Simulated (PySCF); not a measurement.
Compound: C6H4O.
Geometry (GFN2-xTB, Å), atoms numbered from 1 in this order:
```xyz
11
C6H4O angstrom
C      2.805    0.871   -0.163
C      1.682    0.459   -0.033
C      0.356    0.046    0.119
C     -0.289   -1.140    0.177
C     -1.667   -0.550    0.352
C     -0.923    0.799    0.283
O     -1.255    1.944    0.339
H      3.789    1.214   -0.279
H      0.040   -2.161    0.120
H     -2.159   -0.753    1.303
H     -2.373   -0.728   -0.459
```

Definitions: NICS(0) = −σiso at the ring centroid; NICS(1) = −σiso and NICS(1)zz = −σzz at ±1 Å along the ring normal z. Level: GIAO PBE0/pcSseg-1 (PySCF, non-relativistic, gas phase) on the GFN2-xTB geometry, one conformer.

Ring bond lengths (Å), with Mayer bond orders in brackets: C3–C4 1.351 (1.60), C4–C5 1.508 (1.04), C5–C6 1.543 (0.98), C6–C3 1.493 (0.93).

Problem. Give the NICS values of each ring in ppm.

Solution. 
```tsv
ring	type	NICS(0)	NICS(1), two faces	NICS(1)zz, two faces	rms pucker (Å)	centre to ring atoms, mean (Å)
C3–C4–C5–C6	4-membered carbocycle; formal bonds 1 double, 3 single	4.6	-2.4 / -2.4	0.8 / 0.8	0.00	1.04
```

Problem. What can be read from them?

Solution. 
- C3–C4–C5–C6: mean NICS(1)zz 0.8 ppm, near zero. C5 has four or more neighbours, and the NICS criterion for π rings isn't applied. NICS(0) lies 7 ppm above the mean NICS(1).

Problem. What field does 7.05 T along the ring normal induce along that normal at the first NICS(1) probe listed for ring C3–C4–C5–C6, 1 Å off the ring?

Solution. NICSzz × B0 = 0.8 ppm × 7.05 T = 6 μT, along the applied field.

Problem. List the ring angles and the Hirshfeld charges of the ring atoms.

Solution. 
- C3–C4–C5–C6: C3 91.7° (-0.008 e), C4 95.6° (+0.010 e), C5 84.0° (-0.080 e), C6 88.7° (+0.161 e); sum 360.0° against 360° for a flat convex ring.

Problem. How shielded are the nuclei of the rings and their hydrogens (means over atoms taken as equivalent)?

Solution. 
```
   atoms                      environment  σ isotropic (ppm)  principal values of the symmetric part, first atom (ppm)
      C3  fully substituted alkene carbon               45.0                                        -43.5, 63.1, 115.4
      C4                 alkene CH carbon               13.5                                        -124.4, 1.1, 163.7
      C5    sp3 carbon next to a carbonyl              135.1                                       106.3, 145.8, 153.3
      C6           ketone carbonyl carbon               -2.3                                          -91.2, 1.3, 83.1
      H9                 vinylic hydrogen              23.28                                          17.8, 25.2, 26.8
H10 (×2)               methylene hydrogen              28.41                                          26.1, 26.9, 32.2
```

Timing: the PBE0/pcSseg-1 NMR shielding run behind this (11 atoms in its input) took 12 s of wall time on one thread of Intel Xeon Platinum 8488C, with a peak memory of 0.66 GiB. The host was shared, so the time is rough.
